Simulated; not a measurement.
`B[SiH2][SiH2]Cl` + NH₃ → `N[SiH2][SiH2]Cl` + BH₃  (cleavage of the Si–B bond)

Isolated molecules relaxed with PBE0-D4/def2-TZVP; ΔE leaves out vibrations. CCSD(T)/CBS is the MP2 limit (def2-TZVPP, def2-QZVPP) plus CCSD(T) − MP2 in def2-TZVPP, frozen cores. This one scheme is used for every species. Functionals use def2-TZVPP. B3LYP here is the variant with VWN-RPA as its local correlation; programs differ in this. Each species was taken in one conformer, which may not be the lowest. Close contacts that the SMILES don't draw, and that count in the energies: Cl···B 2.28 Å in `B[SiH2][SiH2]Cl`.

```tsv
level	ΔE (kJ/mol)
BHLYP-D4	-74.3
B3LYP	-63.1
```

**Question.** What does CCSD(T)/CBS give? (An estimate is asked.)

**Answer.** Computed: -55.4 kJ/mol. The listed levels differ from it by -18.9, -7.7 kJ/mol.

**Question.** What do rigid-rotor, harmonic-oscillator terms from PBE0-D4/def2-TZVP frequencies (298.15 K, 1 bar) make of the CCSD(T)/CBS value? (Estimate.)

**Answer.** The calculation gave: ΔZPE = -8.0 kJ/mol, ΔH = -62.5 kJ/mol, ΔS = 3 J/(mol·K), ΔG = -63.5 kJ/mol. Modes under 50 cm⁻¹ make the entropy rough.

Largest T1 diagnostic among the species: 0.012.

From r2SCAN to r2SCAN0 (25 % exact exchange), in def2-TZVPP and without D4, ΔE moves by −6.4 kJ/mol. In def2-TZVPP, CCSD(T) changes the Hartree–Fock value by +58.2 kJ/mol (the triples alone add +9.1 kJ/mol) and MP2 changes it by +54.3 kJ/mol.

CCSD(T)/CBS has its own doubt, a few kJ/mol and more with outer-core shells, so smaller differences from it don't rank the levels.

Wall times of runs on species here (4 to 10 atoms): PBE0-D4/def2-TZVPP single point (4 runs), 0.45 to 5.5 s each; CCSD(T)/def2-QZVPP single point (2 runs), 4.6 to 10 s each; MP2/def2-QZVPP single point (2 runs), 31 to 32 s each; CCSD(T)/def2-TZVPP single point (4 runs), 0.85 s to 7.2 min each. They ran on 2 threads of AMD EPYC 7R13 or Arm Neoverse V1 (where recorded). Some hosts were shared, so the times are rough. The program was a development build.
